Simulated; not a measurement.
```yaml
crystal:
  periodic: [false, false, false]
  atoms:
    - {symbol: W, position_ang: [0.013187, 0.012574, -1.337472]}
    - {symbol: N, position_ang: [0.006548, 0.001827, 0.384102]}
    - {symbol: C, position_ang: [-0.013993, -0.014824, 1.796707]}
    - {symbol: H, position_ang: [-1.052618, 0.130613, 2.165479]}
    - {symbol: H, position_ang: [0.365398, -0.989094, 2.174214]}
    - {symbol: H, position_ang: [0.625904, 0.799186, 2.200788]}
    - {symbol: Cl, position_ang: [2.290407, 0.021740, -1.845715]}
    - {symbol: Cl, position_ang: [0.007500, 2.291562, -1.836910]}
    - {symbol: Cl, position_ang: [-2.263414, 0.008273, -1.845297]}
    - {symbol: Cl, position_ang: [0.021082, -2.261847, -1.855885]}
basis:
  gaussian: {orbitals: def2-mTZVP}
total_charge: 1
magnetization: {spin_polarized: true, initial_magnetization: 1}
hamiltonian: {xc: {name: LC-wPBE}}
accuracy: high
```

```sh
$ dft run in.yaml --threads 4 --pin off --events-out ev --progress --plain --max-ram 4787MiB
```

Shortened log:

```
Functional definition: LC-wPBE
3367 factors; integrals over basis functions are off by at most 5.8e-8 eV
848 factors; integrals over basis functions are off by at most 7.8e-9 eV
mean field evaluation 1: about -54458.9901 eV, gradient 5.7e1 eV
mean field evaluation 2: about -54398.5751 eV, gradient 1.4e2 eV
mean field evaluation 4: about -54472.5803 eV, gradient 3.8e0 eV
mean field evaluation 8: about -54472.6493 eV, gradient 5.7e-1 eV
mean field evaluation 16: about -54472.7160 eV, gradient 1.6e0 eV
mean field evaluation 32: about -54472.7479 eV, gradient 8.1e-8 eV
mean field evaluation 64: about -54472.6298 eV, gradient 6.5e-1 eV
mean field -54472.74785442 eV, -2001.8365606953 hartree, gradient 8.1e-8 eV, S^2 0.793210; 6 other end points of the search recorded, 0 dependent functions left out
reference -54472.74785442 eV, -2001.8365606953 hartree; 49, 48 occupied and 122, 123 virtual orbitals, 3367 factors
Total energy: -54472.74785442 eV, -2001.8365606953 hartree
```

It took 2.4 min on 4 threads of Arm Neoverse V1 on a shared host, peak host memory 1.5 GiB.

In the def2 sets W takes a core potential; there is no spin–orbit coupling. LC-ωPBE has ω = 0.4 bohr⁻¹.
